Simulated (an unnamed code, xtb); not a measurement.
# B2GaH3O: which of two structures lies lower

We compare I, a singlet given by its coordinates, with II, `BB[O][Ga]`, a singlet. Both are isolated molecules in the gas phase, relaxed with B3LYP-D3(BJ)/def2-SVP; the shapes shown needn't be the lowest conformers.

I (Å):

```xyz
7

B    -1.4684   -1.2992    1.4155
B    -0.4702   -0.2243    0.6162
Ga   -1.3369    1.5654    1.0278
O    -2.2279   -2.0296    2.0147
H     0.6462   -0.1029    1.0913
H    -0.5196   -0.2786   -0.6008
H    -2.0159    2.9712    1.3498
```

Close contacts (Å): B1–B2 1.67, B1–O4 1.21, B2–Ga3 2.03, B2–H5 1.22, B2–H6 1.22, Ga3–H7 1.59.

II (Å):

```tsv
atom	x (Å)	y (Å)	z (Å)
B	-0.8639	0.7732	0.6411
B	0.1248	0.8280	-0.7255
Ga	3.0823	1.9940	-0.8475
O	1.3774	1.3286	-0.7463
H	-1.6377	1.6649	0.9153
H	-0.8897	-0.1849	1.3831
H	-0.3376	0.3766	-1.7726
```

Problem. Estimate which is lower in electronic energy at CCSD(T)/def2-TZVP, and by roughly how much.

Solution. Too close to call at this level: CCSD(T)/def2-TZVP gives E(II) − E(I) = −0.67 kcal/mol.

Level by level:

```json
{"level": "GFN2-xTB", "geometry": "GFN2-xTB", "E(II) − E(I) (kcal/mol)": "−35.61", "departure from the last row (kcal/mol)": "−34.94", "job, with rough time for the two": "optimisation"}
{"level": "HF/STO-3G", "geometry": "GFN2-xTB", "E(II) − E(I) (kcal/mol)": "−45.66", "departure from the last row (kcal/mol)": "−44.99", "job, with rough time for the two": "single point, 2.4 s"}
{"level": "r2SCAN-D4/def2-SVP", "geometry": "GFN2-xTB", "E(II) − E(I) (kcal/mol)": "−5.95", "departure from the last row (kcal/mol)": "−5.28", "job, with rough time for the two": "single point, 2.3 s"}
{"level": "B3LYP-D3(BJ)/def2-SVP", "geometry": "B3LYP-D3(BJ)/def2-SVP", "E(II) − E(I) (kcal/mol)": "−3.66", "departure from the last row (kcal/mol)": "−2.99", "job, with rough time for the two": "optimisation, 47 s"}
{"level": "HF/def2-TZVP", "geometry": "B3LYP-D3(BJ)/def2-SVP", "E(II) − E(I) (kcal/mol)": "−18.55", "departure from the last row (kcal/mol)": "−17.89", "job, with rough time for the two": "part of the CCSD(T) run"}
{"level": "MP2/def2-TZVP", "geometry": "B3LYP-D3(BJ)/def2-SVP", "E(II) − E(I) (kcal/mol)": "+2.95", "departure from the last row (kcal/mol)": "+3.61", "job, with rough time for the two": "part of the CCSD(T) run"}
{"level": "CCSD(T)/def2-TZVP", "geometry": "B3LYP-D3(BJ)/def2-SVP", "E(II) − E(I) (kcal/mol)": "−0.67", "departure from the last row (kcal/mol)": "", "job, with rough time for the two": "single point, 48 s"}
```

The largest departure from CCSD(T)/def2-TZVP is that of HF/STO-3G, 44.99 kcal/mol.

With harmonic frequencies from B3LYP-D3(BJ)/def2-SVP (ideal gas, rigid rotor, one conformer each, 298.15 K, 1 atm): on the last row, ΔE + ΔZPE = +0.30 kcal/mol. A mode under 50 cm⁻¹ makes harmonic enthalpies and free energies unreliable, so none is given.

The correlated steps freeze 12 core orbitals; the filled d shell of Ga is correlated, in a basis made for valence electrons. Codes used: unnamed code, xtb 6.7.1; the last row on 2 threads of Intel(R) Xeon(R) Platinum 8375C CPU @ 2.90GHz (Ice Lake) on a shared host.
